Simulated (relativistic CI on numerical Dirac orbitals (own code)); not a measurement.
## Level scheme of Md⁸⁺

These numbers are calculated, not measured: Dirac-Coulomb-Breit CI, separate exchange-only KLI orbitals for each configuration, QED by a radiative potential, unscaled Slater integrals (own radial code, finite nucleus).

CI space (outside the closed core [Xe] 4f14 5d10 6p6): 5f7 6s2, 5f9, 5f8 6s, 5f6 6s2 7s, 5f5 6s2 7s2, 5f7 7s2. Levels of other configurations are missing.

The lowest level is 5f7 6s2 8S°_7/2, with 70 % of that term; Hund's rules for 5f7 6s2 give 8S° with J = 7/2, in agreement.

```
No.  Configuration  Term     J  E (cm⁻¹)   %  Next component (%)  jj configuration (%)
  1        5f7 6s2   8S°   7/2       0.0  70              23 6P°  5f5/2^4 5f7/2^3 (33)
  2        5f7 6s2   4D°   7/2   26619.8  15              12 8S°            5f7/2 (71)
  3        5f7 6s2   6P°   5/2   35116.4  38              29 6D°  5f5/2^5 5f7/2^2 (60)
  4        5f7 6s2   6I°   7/2   36885.5  35              23 4H°  5f5/2^5 5f7/2^2 (62)
  5        5f7 6s2   6I°   9/2   38520.7  37              23 4H°  5f5/2^5 5f7/2^2 (77)
  6        5f7 6s2   6P°   3/2   40025.4  54              24 6D°  5f5/2^4 5f7/2^3 (44)
  7        5f7 6s2   6I°  17/2   41881.7  56              28 4K°  5f5/2^5 5f7/2^2 (56)
  8        5f7 6s2   6I°  11/2   43382.8  59              18 4H°  5f5/2^5 5f7/2^2 (43)
  9        5f7 6s2   6I°  13/2   45272.8  63              12 4H°  5f5/2^4 5f7/2^3 (39)
 10        5f7 6s2   6I°  15/2   46214.5  71              17 4K°  5f5/2^4 5f7/2^3 (50)
 11        5f7 6s2   6D°   9/2   46362.4  35              24 6I°  5f5/2^4 5f7/2^3 (65)
 12        5f7 6s2   4D°   7/2   50001.7  23              23 6D°  5f5/2^5 5f7/2^2 (50)
 13        5f7 6s2   4G°   5/2   53365.6  21              18 4F°  5f5/2^5 5f7/2^2 (49)
 14        5f7 6s2   6I°   7/2   54504.1  26              14 6D°  5f5/2^4 5f7/2^3 (47)
 15        5f7 6s2   6D°   1/2   55925.9  87               6 4P°  5f5/2^4 5f7/2^3 (53)
 16        5f7 6s2   6P°   5/2   56025.6  32              24 6D°  5f5/2^4 5f7/2^3 (42)
 17        5f7 6s2   6G°  11/2   56331.5  32              24 6F°  5f5/2^4 5f7/2^3 (45)
 18        5f7 6s2   6D°   3/2   57158.0  48              25 6P°  5f5/2^4 5f7/2^3 (53)
 19        5f7 6s2   6G°   9/2   57533.5  17              16 4G°  5f5/2^5 5f7/2^2 (52)
 20        5f7 6s2   4N°  17/2   58356.2  30              27 2M°  5f5/2^4 5f7/2^3 (52)
 21        5f7 6s2   6G°   3/2   59131.7  33              26 4F°  5f5/2^4 5f7/2^3 (58)
 22        5f7 6s2   4H°  13/2   61708.0  20              17 2I°  5f5/2^5 5f7/2^2 (54)
 23        5f7 6s2   4G°  11/2   61840.9  24              18 2H°  5f5/2^5 5f7/2^2 (53)
 24        5f7 6s2   6G°  13/2   63067.3  44              19 4H°  5f5/2^4 5f7/2^3 (43)
 25        5f7 6s2   4G°   9/2   64549.7  22              17 6I°  5f5/2^4 5f7/2^3 (42)
 26        5f7 6s2   4F°   7/2   65077.2  19              18 4G°  5f5/2^4 5f7/2^3 (47)
 27        5f7 6s2   4D°   1/2   65361.1  49              44 6F°  5f5/2^4 5f7/2^3 (46)
 28        5f7 6s2   6G°   7/2   66212.2  26              15 6D°  5f5/2^4 5f7/2^3 (52)
 29        5f7 6s2   4N°  19/2   67355.3  46              23 4L°  5f5/2^4 5f7/2^3 (93)
 30        5f7 6s2   4L°  13/2   68533.1  34              26 4H°  5f5/2^4 5f7/2^3 (84)
 31        5f7 6s2   4N°  23/2   68690.1  57              29 2O°  5f5/2^4 5f7/2^3 (89)
 32        5f7 6s2   4I°  15/2   68696.5  26              16 6H°  5f5/2^5 5f7/2^2 (56)
 33        5f7 6s2   6G°   5/2   69818.9  26              25 4G°  5f5/2^4 5f7/2^3 (65)
 34        5f7 6s2   4G°   9/2   70384.8  20              18 2H°  5f5/2^4 5f7/2^3 (48)
 35        5f7 6s2   4K°  11/2   70778.7  33              19 2I°  5f5/2^4 5f7/2^3 (81)
 36        5f7 6s2   4L°  15/2   71038.6  51              13 4K°  5f5/2^4 5f7/2^3 (80)
 37        5f7 6s2   4N°  21/2   71857.6  66              13 4M°  5f5/2^4 5f7/2^3 (72)
 38        5f7 6s2   4H°   7/2   72078.9  34              18 2G°  5f5/2^4 5f7/2^3 (58)
 39        5f7 6s2   6F°   5/2   72207.0  26              21 4F°  5f5/2^4 5f7/2^3 (49)
 40        5f7 6s2   6F°   3/2   73175.9  31              29 6G°  5f5/2^4 5f7/2^3 (49)
 41        5f7 6s2   4H°  11/2   73308.8  29              23 4G°  5f5/2^4 5f7/2^3 (81)
 42        5f7 6s2   4H°   9/2   74230.9  26              18 6G°  5f5/2^4 5f7/2^3 (65)
 43        5f7 6s2   4F°   5/2   74852.6  22              20 6H°  5f5/2^3 5f7/2^4 (45)
 44        5f7 6s2   4N°  17/2   74994.7  34              29 4L°  5f5/2^3 5f7/2^4 (60)
 45        5f7 6s2   4H°   9/2   75540.2  23              22 6F°  5f5/2^3 5f7/2^4 (50)
 46        5f7 6s2   2P°   3/2   75725.2  18              16 4S°  5f5/2^5 5f7/2^2 (41)
 47        5f7 6s2   6H°   7/2   76944.5  17              15 2F°  5f5/2^4 5f7/2^3 (45)
 48        5f7 6s2   4I°  11/2   78063.4  24              17 2I°  5f5/2^4 5f7/2^3 (56)
 49        5f7 6s2   6G°   7/2   78190.7  27              18 4G°  5f5/2^4 5f7/2^3 (52)
 50        5f7 6s2   4H°  11/2   78319.5  28              23 4G°  5f5/2^3 5f7/2^4 (56)
 51        5f7 6s2   6H°  15/2   78364.5  30              19 2L°  5f5/2^4 5f7/2^3 (81)
 52        5f7 6s2   4D°   3/2   79049.2  40              14 6F°  5f5/2^3 5f7/2^4 (63)
 53        5f7 6s2   4L°  19/2   79644.4  55              30 4N°  5f5/2^3 5f7/2^4 (63)
 54        5f7 6s2   4H°  13/2   80103.9  33              30 4I°  5f5/2^4 5f7/2^3 (66)
 55        5f7 6s2   4K°  15/2   80524.9  33              32 4I°  5f5/2^4 5f7/2^3 (83)
 56        5f7 6s2   2H°   9/2   80582.1  21              19 4I°  5f5/2^4 5f7/2^3 (68)
 57        5f7 6s2   4D°   1/2   80735.1  71              19 6F°  5f5/2^3 5f7/2^4 (41)
 58        5f7 6s2   4I°  13/2   81244.0  49              14 4H°  5f5/2^4 5f7/2^3 (64)
 59        5f7 6s2   2F°   5/2   81519.5  21              21 4G°  5f5/2^4 5f7/2^3 (33)
 60        5f7 6s2   4L°  17/2   81680.6  31              29 2L°  5f5/2^4 5f7/2^3 (59)
 61        5f7 6s2   4H°  11/2   81866.1  28              17 4I°  5f5/2^4 5f7/2^3 (58)
 62        5f7 6s2   4G°   7/2   82111.1  38              15 2F°  5f5/2^4 5f7/2^3 (53)
 63        5f7 6s2   4G°   9/2   82333.1  32              19 4H°  5f5/2^4 5f7/2^3 (78)
 64        5f7 6s2   4K°  13/2   83403.7  28              25 4L°  5f5/2^4 5f7/2^3 (57)
 65        5f7 6s2   4G°   5/2   83864.9  52              12 2F°  5f5/2^4 5f7/2^3 (46)
 66        5f7 6s2   4K°  11/2   84636.5  28              13 2H°  5f5/2^3 5f7/2^4 (51)
 67        5f7 6s2   6H°  13/2   85086.4  26              23 2I°  5f5/2^3 5f7/2^4 (52)
 68        5f7 6s2   4M°  19/2   85437.7  30              24 4L°  5f5/2^4 5f7/2^3 (67)
 69        5f7 6s2   2Q°  23/2   85829.7  62              32 4N°  5f5/2^3 5f7/2^4 (91)
 70        5f7 6s2   4G°   7/2   86105.6  29              20 4F°  5f5/2^4 5f7/2^3 (51)
```

Energies count from the lowest computed level; ° marks odd parity. Filled j subshells are mostly left out of the jj labels.

The mean weight of the leading LS term, summed over parents, in these 70 levels is 36 %, and that of the leading jj configuration (from the same eigenvectors) 58 %, so jj coupling describes them better and the LS labels are nominal.

At this charge configurations can still be misplaced by up to about 7 % of their energy. Terms inside the open d or f shell come out 10 to 20 % too wide with unscaled integrals. Levels and lines within the n = 5 or 6 shells can be off by up to 10 % or somewhat more, and those that change n by about 2 %, since core polarisation is missing.

LS names give the leading component of a level, which can be under half, so a name can repeat, a term be missing and a line seem to break the LS rules.

The calculation behind this took 2.1 s of wall time on one thread (processor not recorded).
